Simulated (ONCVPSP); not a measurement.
# How hard is this Nb ONCV potential?

ONCVPSP 4.0.1 input, shortened (lines: element, Z, core and valence counts, functional; n l f; lmax; l rc ep ncon nbas qcut; lloc lpopt rc5 dvloc0; l nproj debl; icmod fcfact rcfact), PBE, fully relativistic:

```
  Nb 41.00    6    4        4      upf
    1    0    2.00
    2    0    2.00
    2    1    6.00
    3    0    2.00
    3    1    6.00
    3    2   10.00
    4    0    2.00
    4    1    6.00
    4    2    4.00
    5    0    1.00
    2
    0    1.85    0.00    4    8    8.30
    1    1.40    0.00    3    6    4.80
    2    2.40    0.00    4    9    5.50
    4    5    1.40    0.00
    0    3    2.80
    1    3    2.30
    2    2    2.70
    3    3.00    1.70
```

Open shells are filled in proportion to 2j + 1.

Question: For each optimised wave give the share of its norm inside rc, the residual kinetic energy above qcut (Ha) and the cutoffs (Ha) for errors of 10, 1, 0.1 and 0.01 mHa per electron.

Answer:

```
               wave  norm inside rc  residual KE  10 mHa  1 mHa  0.1 mHa     0.01 mHa
                 4s           0.943      2.2e-08    14.8   19.6     23.6         26.8
                 5s           0.050      8.8e-09    10.4   17.0     22.0         25.9
      s projector 3           0.109      2.4e-07    15.9   21.8     26.1         29.7
           4p j=3/2           0.622      2.2e-03     7.9   30.6     65.6  not reached
p projector 2 j=3/2           0.055      8.0e-04     7.3   10.4     33.5         63.8
p projector 3 j=3/2           0.048      2.4e-03     9.1   19.0     41.0         93.0
           4p j=1/2           0.649      1.6e-03     8.4   25.8     62.3  not reached
p projector 2 j=1/2           0.054      6.8e-04     7.6   10.8     33.0         62.7
p projector 3 j=1/2           0.049      2.2e-03     9.3   19.0     40.7         92.4
           4d j=5/2           0.655      2.0e-05     9.3   11.8     13.8         20.1
d projector 2 j=5/2           0.172      4.8e-04    11.7   14.3     29.6         65.1
           4d j=3/2           0.667      2.1e-05     9.3   11.9     13.9         20.8
d projector 2 j=3/2           0.173      5.1e-04    11.7   14.4     30.4         65.5
```

The occupied waves need 31 Ha and 66 Ha for 1 and 0.1 mHa. 1 of 4 tests not solved or not reliable.

Cost: the ONCVPSP run behind this took 8.4 s (wall time) on one thread (processor not recorded).
